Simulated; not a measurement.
Consider the cleavage of the Si–Sn bond: `[CH3][SnH]([CH3])[SiH3]` + `C[O][Al]([OH])[OH]` → `C[O][Al]([OH])[O][SiH3]` + `[CH3][SnH2][CH3]`.

Computed with an electronic-structure code on PBE0-D4/def2-TZVP structures; ΔE is electronic, products minus reactants. CBS: MP2 limit from def2 TZ/QZ plus the TZ coupled-cluster correction, frozen cores. Elements past krypton have def2 core potentials. For Sn outer-core shells are correlated without core-valence functions, which leaves a few kJ/mol of doubt a bond. Each species was taken in one conformer, which may not be the lowest.

| species | HF/CBS(def2) energy (Eh) |
| --- | --- |
| `[CH3][SnH]([CH3])[SiH3]` | -583.88893 |
| `C[O][Al]([OH])[OH]` | -507.60949 |
| `C[O][Al]([OH])[O][SiH3]` | -797.77928 |
| `[CH3][SnH2][CH3]` | -293.76306 |

Q: Work out ΔE.

A: ΔE = (-797.77928) + (-293.76306) − (-583.88893) − (-507.60949) = -0.04392 Eh = -115.3 kJ/mol. CCSD(T)/CBS gives -77.7 kJ/mol.

Largest T1 diagnostic among the species: 0.012.

In def2-TZVPP, CCSD(T) changes the Hartree–Fock value by +29.9 kJ/mol (the triples alone add +4.2 kJ/mol) and MP2 changes it by +29.7 kJ/mol. From PBE to PBE0 (25 % exact exchange), in def2-TZVPP and without D4, ΔE moves by −8.7 kJ/mol.

Wall times of runs on species here: PBE0-D4/def2-TZVP vibrational analysis (3 runs), 62 s to 1.9 min each. They ran on 2 to 4 threads of various AMD EPYC, Arm Neoverse and Intel Xeon processors, plus one NVIDIA H100 GPU for one of the runs. Shared hosts and GPUs; development build.
